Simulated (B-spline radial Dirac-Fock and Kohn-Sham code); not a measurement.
**Am⁵⁷⁺: scattering cross sections and density moments**

System: Am⁵⁷⁺, [Kr] 4d2.

These are calculated numbers from a B-spline atomic structure program; the model is configuration-average Dirac-Fock orbitals.

* Sum of ⟨r⟩: 5.753 bohr
* Sum of ⟨r²⟩: 1.358 bohr²
* Sum of ⟨1/r⟩: 716.26 per bohr
* Langevin diamagnetic susceptibility: -1.08 × 10⁻⁶ cm³/mol
* Lamb shielding (α²/3)Σ⟨1/r⟩: 12710 ppm

Coherent scattering is the Thomson cross section weighted by f₀², without anomalous dispersion; incoherent scattering is Klein-Nishina weighted by S. The Lamb formula is the non-relativistic shielding expression. Electron correlation is left out. A dash stands where the photon energy is too low for the approximation behind that column; near and below the binding energies the other columns are rough too.

| hν (keV) | coherent (b) | incoherent (b) | incoherent per electron (b) |
| --- | --- | --- | --- |
| 5 | 921.1 | – | – |
| 10 | 819.8 | – | – |
| 20 | 574.4 | 4.410 | 0.116 |
| 30 | 398.3 | 6.694 | 0.176 |
| 100 | 79.81 | 12.34 | 0.325 |
| 200 | 25.45 | 12.67 | 0.333 |
| 500 | 4.949 | 10.26 | 0.270 |
| 1000 | 1.332 | 7.798 | 0.205 |

Incoherent scattering overtakes coherent scattering between 200 and 500 keV.
